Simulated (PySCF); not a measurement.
C3H6Se.
SMILES: `C1C[Se]C1`

Method: MP2 and CCSD/aug-cc-pVDZ in PySCF, restricted Hartree–Fock reference, 12 core orbitals frozen, non-relativistic, gas phase, PBE0-D3(BJ)/def2-SVP geometry.

E(HF) = -2516.89418 Eh.

(1) How large is the problem?

(2) What are the MP2 and CCSD correlation energies?

(3) What is the T1 diagnostic?

(4) How does correlation change the dipole moment?

## Answers

(1) 159 basis functions and 58 electrons; 12 orbitals frozen, which leaves o = 17 correlated occupied and v = 130 virtual orbitals. That is o·v = 2210 singles and o·v(o·v + 1)/2 = 2443155 distinct closed-shell doubles amplitudes before symmetry; the costliest CCSD step grows as o²v⁴ = 8.3 × 10^10.

(2) MP2 -0.5857 Eh and CCSD -0.6309 Eh, which gives totals of -2517.47988 and -2517.52513 Eh. That is 0.505 eV for each correlated electron at CCSD (1657 kJ/mol in all, 0.025 % of the total energy); MP2 gives 92.8 % of the CCSD value.

(3) 0.0089, below the customary warning level of 0.02. It is the norm of the spatial-orbital singles amplitudes over the root of the number of correlated electrons, so the norm is 0.052.

(4) HF gives 2.16 D and CCSD (unrelaxed density) 1.86 D, a change of -0.30 D.

No triples correction and no basis-set extrapolation were made.

The job also held the EOM ionisation roots. The run took 3.2 min on an Intel Xeon 6975P-C with one thread, no GPU (shared host), and the process peaked at 2.9 GiB of memory.
